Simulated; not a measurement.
PBE against PBE0 for [H3O4Si]−, multiplicity 1. Each level is taken at its own relaxed geometries (where no basis is named, def2-TZVPD; DFT functionals carry a dispersion term only where D3 is named).

The structure compared is the lowest at PBE0 among those that both levels reach and that pass the checks made (modes over 15 cm⁻¹, clear bonding, no singlet with degenerate open orbitals and, where defined, T1 under 0.022 for singlets or 0.03 for open shells and <S²> within 0.1 of the pure value). Its geometry at PBE0:

```xyz
8

O     -1.3423     0.6732     0.6777
Si    -0.0730     0.0367     0.0368
O     -0.3696    -1.0286    -1.2339
O      1.0209     1.1324    -0.6267
O      0.8809    -0.8719     1.0866
H     -1.2657    -0.8634    -1.5321
H      0.8093     1.9930    -0.2609
H      0.3395    -1.0716     1.8522
```
Charge -1, spin multiplicity 1.

| quantity | PBE | PBE0 | PBE − PBE0 |
|---|---|---|---|
| mean O–H bond (Å) | 0.971 | 0.959 | +0.012 |
| shortest O–Si bond (Å) | 1.575 | 1.558 | +0.018 |
| longest O–Si bond (Å) | 1.706 | 1.685 | +0.022 |
| highest mode (cm⁻¹) | 3748 | 3916 | -168 |
| harmonic zero-point energy (kcal/mol) | 27.56 | 28.79 | -1.23 |

The ab initio and DFT runs are restricted. Only some starts were tried; other isomers or loose complexes may lie lower. Modes are matched by rank, not by symmetry. 

PBE0 is itself an approximate functional, so these are differences between two approximations. Differences are taken before rounding.
Bonds are judged by distance (1.2 times the sum of covalent radii, 1.32 for bridging hydrogen, 1.5 where pieces are held stiffly; atoms across a flat four-ring of two O, N, S or halogen bridges, and doubly bridged s-block atoms, are not joined).
